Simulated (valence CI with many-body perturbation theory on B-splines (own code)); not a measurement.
**Lv XXXIV: M1 decay**

Level of theory: valence CI with perturbative core correlation (CI+MBPT): five valence electrons over a frozen Dirac-Fock core [Xe] 4f14 5d10, radial functions for each j: 7 s, 7 p, 7 d, 7 f, 4 g, 2 h, with the one-electron correlation potential Σ1, the two-electron term Σ2, the three-electron term Σ3, Breit, model QED; selected CI, second order for the rest, scaled by the run's own slope (own B-spline code, finite nucleus).

No measured spectrum was set against this ion. As an estimate, large intervals hold to a few tenths of a per cent, small ones and those within an open d or f shell to about a per cent. Core correlation moves these levels by up to 19000 cm⁻¹, and in measured spectra 5 to 20 % of such shifts remained as error; rates that hang on mixing are uncertain with them. Among the levels kept, up to 350 cm⁻¹ of a level comes from second order outside the variational space, and about a tenth of that is noise between levels of different J, which matters for small intervals. The start configuration was taken from a lighter ion of the sequence.

Lines 1 to 50 of 120 in falling wavelength, among levels below 197110 cm⁻¹, chosen from the decays that carry over 1 % of a level's rate. Wavelengths and rates use the calculated energies. S is in atomic units (e²a₀⁴ for E2 and M2, e²a₀⁶ for E3), for M1 in squared Bohr magnetons. Weak lines are less certain than strong ones. Lines between different terms over intervals too small for the method are left out, as are lines whose strength nearly cancels. The highest levels of a list are the least certain.

Levels are named by their leading jj configuration (3d3/2^4 stands for four electrons in 3d with j = 3/2), which in mixed levels can hold well under half, so a name can repeat and another be missing. Letters in brackets count levels of one name in rising energy.

```tsv
λ vac (nm)	Upper	Lower	Type	A (s⁻¹)	S (a.u.)
7166	(5f5/2^3 5f7/2^2) J=21/2	(5f5/2^3 5f7/2^2) J=19/2	M1	2.31e-02	6.93e+00
3281	(5f5/2^3 5f7/2^2) J=17/2 [b]	(5f5/2^3 5f7/2^2) J=19/2	M1	6.44e-02	1.52e+00
2939	(5f5/2^4 5f7/2) J=13/2	(5f5/2^4 5f7/2) J=11/2 [a]	M1	5.55e-01	7.32e+00
1697	(5f5/2^3 5f7/2^2) J=17/2 [b]	(5f5/2^3 5f7/2^2) J=15/2 [b]	M1	1.75e+00	5.71e+00
1643	(5f5/2^4 5f7/2) J=11/2 [a]	(5f5/2^4 5f7/2) J=9/2 [a]	M1	4.16e+00	8.21e+00
1289	(5f5/2^4 5f7/2) J=1/2	(5f5/2^4 5f7/2) J=3/2 [a]	M1	2.35e+01	3.74e+00
1109	(5f5/2^4 5f7/2) J=3/2 [b]	(5f5/2^4 5f7/2) J=5/2 [b]	M1	7.71e+00	1.56e+00
1004	(5f5/2^4 5f7/2) J=13/2	(5f5/2^4 5f7/2) J=15/2	M1	9.14e+00	4.80e+00
943.0	(5f5/2^4 5f7/2) J=9/2 [b]	(5f5/2^4 5f7/2) J=7/2 [b]	M1	2.21e+01	6.87e+00
816.4	(5f5/2^4 5f7/2) J=11/2 [b]	(5f5/2^4 5f7/2) J=9/2 [b]	M1	2.01e+01	4.87e+00
690.0	(5f5/2^3 5f7/2^2) J=19/2	(5f5/2^3 5f7/2^2) J=17/2 [a]	M1	4.40e+01	1.07e+01
682.9	(5f5/2^4 6s) J=9/2	(5f5/2^4 6s) J=7/2	M1	9.78e+01	1.16e+01
590.4	(5f5/2^4 5f7/2) J=5/2 [b]	(5f5/2^4 5f7/2) J=7/2 [b]	M1	5.04e+01	2.31e+00
570.1	(5f5/2^3 5f7/2^2) J=17/2 [b]	(5f5/2^3 5f7/2^2) J=17/2 [a]	M1	1.46e+00	1.81e-01
561.5	(5f5/2^4 5f7/2) J=9/2 [b]	(5f5/2^4 5f7/2) J=11/2 [a]	M1	2.06e+01	1.35e+00
533.3	(5f5/2^3 5f7/2 6s) J=13/2	(5f5/2^3 5f7/2 6s) J=11/2	M1	2.22e+02	1.74e+01
509.1	(5f5/2^3 5f7/2^2) J=7/2 [b]	(5f5/2^3 5f7/2^2) J=5/2 [a]	M1	1.47e+02	5.75e+00
424.6	(5f5/2^4 5f7/2) J=9/2 [a]	(5f5/2^4 5f7/2) J=7/2 [a]	M1	3.42e+02	9.72e+00
418.5	(5f5/2^4 5f7/2) J=9/2 [b]	(5f5/2^4 5f7/2) J=9/2 [a]	M1	2.94e+01	7.98e-01
390.8	(5f5/2^3 5f7/2^2) J=17/2 [b]	(5f5/2^3 5f7/2^2) J=15/2 [a]	M1	2.04e+00	8.12e-02
375.2	(5f5/2^4 5f7/2) J=11/2 [b]	(5f5/2^4 5f7/2) J=13/2	M1	7.01e+01	1.65e+00
374.2	(5f5/2^3 5f7/2^2) J=13/2 [c]	(5f5/2^3 5f7/2^2) J=11/2 [a]	M1	1.65e+02	4.48e+00
341.2	(5f5/2^3 5f7/2^2) J=9/2 [c]	(5f5/2^3 5f7/2^2) J=9/2 [a]	M1	1.50e+02	2.22e+00
332.7	(5f5/2^4 5f7/2) J=11/2 [b]	(5f5/2^4 5f7/2) J=11/2 [a]	M1	2.92e+01	4.79e-01
318.2	(5f5/2^4 5f7/2) J=7/2 [b]	(5f5/2^4 5f7/2) J=5/2 [a]	M1	6.09e+02	5.82e+00
276.7	(5f5/2^4 5f7/2) J=11/2 [b]	(5f5/2^4 5f7/2) J=9/2 [a]	M1	4.52e+01	4.26e-01
271.4	(5f5/2^4 5f7/2) J=7/2 [b]	(5f5/2^4 5f7/2) J=7/2 [a]	M1	3.28e+02	1.94e+00
255.5	(5f5/2^3 5f7/2^2) J=13/2 [a]	(5f5/2^4 5f7/2) J=11/2 [b]	M1	1.36e+02	1.17e+00
223.0	(5f5/2^4 5f7/2) J=5/2 [b]	(5f5/2^4 5f7/2) J=3/2 [a]	M1	4.14e+02	1.02e+00
216.9	(5f5/2^4 5f7/2) J=3/2 [b]	(5f5/2^4 5f7/2) J=1/2	M1	3.98e+01	6.02e-02
210.8	(5f5/2^4 5f7/2) J=9/2 [b]	(5f5/2^4 5f7/2) J=7/2 [a]	M1	2.75e+02	9.55e-01
209.9	(5f5/2^3 5f7/2^2) J=11/2 [a]	(5f5/2^4 5f7/2) J=9/2 [b]	M1	2.92e+02	1.20e+00
207.5	(5f5/2^4 5f7/2) J=7/2 [c]	(5f5/2^4 5f7/2) J=5/2 [b]	M1	3.58e+02	9.49e-01
206.8	(5f5/2^4 5f7/2) J=5/2 [b]	(5f5/2^4 5f7/2) J=5/2 [a]	M1	2.79e+02	5.48e-01
199.6	(5f5/2^3 5f7/2^2) J=9/2 [b]	(5f5/2^4 5f7/2) J=11/2 [b]	M1	4.23e+02	1.25e+00
195.9	(5f5/2^4 6s) J=1/2	(5f5/2^4 6s) J=3/2	M1	1.43e+01	7.96e-03
195.0	(5f5/2^3 5f7/2^2) J=3/2 [b]	(5f5/2^4 5f7/2) J=3/2 [b]	M1	1.09e+03	1.20e+00
190.8	(5f5/2^3 5f7/2^2) J=5/2 [b]	(5f5/2^4 5f7/2) J=5/2 [b]	M1	7.64e+02	1.18e+00
186.0	(5f5/2^4 5f7/2) J=5/2 [b]	(5f5/2^4 5f7/2) J=7/2 [a]	M1	2.23e+02	3.19e-01
185.7	(5f5/2^4 5f7/2) J=3/2 [b]	(5f5/2^4 5f7/2) J=3/2 [a]	M1	6.21e+01	5.89e-02
183.4	(5f5/2^4 5f7/2) J=7/2 [c]	(5f5/2^4 5f7/2) J=9/2 [b]	M1	2.82e+02	5.16e-01
174.3	(5f5/2^4 5f7/2) J=3/2 [b]	(5f5/2^4 5f7/2) J=5/2 [a]	M1	5.13e+01	4.03e-02
170.8	(5f5/2^3 5f7/2^2) J=7/2 [a]	(5f5/2^4 5f7/2) J=7/2 [b]	M1	2.02e+03	2.99e+00
170.2	(5f5/2^3 5f7/2^2) J=11/2 [b]	(5f5/2^4 5f7/2) J=11/2 [b]	M1	1.76e+02	3.85e-01
165.9	(5f5/2^3 5f7/2^2) J=3/2 [b]	(5f5/2^4 5f7/2) J=5/2 [b]	M1	1.66e+03	1.12e+00
165.5	(5f5/2^3 5f7/2 6s) J=1/2	(5f5/2^4 6s) J=3/2	M1	5.44e+03	1.83e+00
164.5	(5f5/2^3 5f7/2^2) J=7/2 [b]	(5f5/2^4 5f7/2) J=9/2 [b]	M1	1.42e+02	1.88e-01
161.3	(5f5/2^3 5f7/2^2) J=9/2 [a]	(5f5/2^4 5f7/2) J=9/2 [a]	M1	2.14e+03	3.33e+00
161.2	(5f5/2^3 5f7/2^2) J=15/2 [a]	(5f5/2^4 5f7/2) J=13/2	M1	1.40e+03	3.48e+00
160.4	(5f5/2^3 5f7/2^2) J=9/2 [b]	(5f5/2^4 5f7/2) J=9/2 [b]	M1	4.08e+03	6.24e+00
```

The calculation behind this took 25 min (wall time) on one thread of Intel Xeon at 2.3 GHz. The host was shared with other jobs.
